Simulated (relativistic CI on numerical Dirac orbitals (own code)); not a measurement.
Method of calculation: Dirac-Coulomb-Breit CI, separate exchange-only KLI orbitals for each configuration, QED by a radiative potential, unscaled Slater integrals (own radial code, finite nucleus).

The strongest absorption lines from the ground level of an ion, among the configurations computed and to levels below about 378 eV (vacuum wavelength in nm, gf): 3.4383 (7.4), 3.4532 (4.3), 3.4687 (7.8), 3.4697 (0.17), 3.4766 (0.51), 4.2989 (0.66), 4.2989 (0.35), 4.3156 (0.56).

Which ion is it?
A. Th⁴⁹⁺
B. Th⁵¹⁺
C. Cf⁵⁷⁺
D. Th⁴⁷⁺

A. Th⁴⁹⁺ has 41 electrons and the ground level 4s²4p⁶4d⁵ ²D5/2; the strongest line goes to 4s²4p⁶4d⁴4f ²F°7/2. The pattern of lines fixes the number of electrons, and along that sequence the line energies rise steadily with the charge (about as its square where n changes within one kind of shell, about linearly where n is kept but much faster in heavy ions where fine structure, which grows about as Z⁴, sets the gap, and irregularly where shells cross), which fixes Z. Configurations outside the model, such as inner-shell arrays, can give stronger lines. At this charge energies of transitions that change n are usually good to better than 1 %, and those within a shell (Δn = 0) to a few per cent.

LS names give the leading component of a level, which can be under half, so a name can repeat, a term be missing and a line seem to break the LS rules.

The calculation behind this took 1 s (wall time) on one thread of Arm Neoverse V2. The host was shared with other jobs.
